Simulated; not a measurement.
`N[SiH2]CS` + HI → `SC[SiH2]I` + NH₃  (ligand exchange at the Si–N bond)

Computed with an electronic-structure code on PBE0-D4/def2-TZVP structures; ΔE is electronic, products minus reactants. CBS: MP2 limit from def2 TZ/QZ plus the TZ coupled-cluster correction, frozen cores. This one scheme is used for every species. Functionals use def2-TZVPP. def2 core potentials past Kr. For I outer-core shells are correlated without core-valence functions, which leaves a few kJ/mol of doubt a bond. One conformer a species, not always the lowest.

`N[SiH2]CS`:

Cartesian coordinates in Å:
```
N -0.972 -1.255 0.256
Si -0.422 0.313 0.709
C 1.130 0.758 -0.245
S 0.888 0.552 -2.027
H -1.950 -1.403 0.075
H -0.542 -2.087 0.626
H -1.512 1.260 0.365
H -0.098 0.418 2.163
H 1.996 0.186 0.098
H 1.352 1.815 -0.076
H 0.129 -0.556 -1.943
```

HI:

Cartesian coordinates in Å:
```
I 0.460 -0.628 -0.204
H -0.460 0.628 0.204
```

`SC[SiH2]I`:

```xyz
9

S     1.426    0.932    1.168
C     0.020   -0.185    0.951
Si   -0.786   -0.021   -0.730
I     0.823   -0.650   -2.462
H     2.080    0.583    0.046
H    -0.720    0.124    1.698
H     0.295   -1.219    1.170
H    -1.197    1.379   -0.978
H    -1.942   -0.943   -0.863
```

NH₃:

```xyz
4

N    -0.135   -0.237   -0.069
H     0.190   -0.255    0.890
H     0.676   -0.084   -0.655
H    -0.731    0.576   -0.166
```

CCSD(T)/CBS gives -45.7 kJ/mol.

(1) Another level gave -39.9 kJ/mol. Which?
A. LDA (SPW92)/def2-TZVPP
B. r2SCAN/def2-TZVPP
C. PBE-D4/def2-TZVPP
D. CAM-B3LYP/def2-TZVPP

Largest T1 diagnostic among the species: 0.010.

## Answers

(1) B. r2SCAN -39.9, PBE-D4 -45.2, LDA (SPW92) -33.5, CAM-B3LYP -27.0 kJ/mol.

The D4 term adds −4.6 kJ/mol with B3LYP and −2.4 kJ/mol with PBE0; it sums over pairs of atoms, weighted by their polarisabilities, and B3LYP, whose exchange is more repulsive, gets the larger term. At CCSD(T), def2-SVP lies +13.0 kJ/mol from the extrapolated value and def2-TZVPP +9.2 kJ/mol.

CCSD(T)/CBS has its own doubt, a few kJ/mol and more with outer-core shells, so smaller differences from it don't rank the levels.

B3LYP here is the variant with VWN-RPA as its local correlation; programs differ in this.

Wall times of runs on species here (2 to 11 atoms): PBE0-D4/def2-TZVPP single point (4 runs), 0.35 to 1.9 s each; CCSD(T)/def2-SVP single point (4 runs), 0.35 to 2.2 s each; PBE-D4/def2-TZVPP single point (4 runs), 0.4 to 1.3 s each; PBE0-D4/def2-TZVP relaxation (4 runs), 2 to 14 s each; CCSD(T)/def2-TZVPP single point (4 runs), 0.8 to 32 s each; PBE0-D4/def2-TZVP vibrational analysis (4 runs), 3.6 to 69 s each. They ran on 2 to 4 threads of various AMD EPYC and Intel Xeon processors (where recorded). Some hosts were shared with other jobs. The program was a development build.
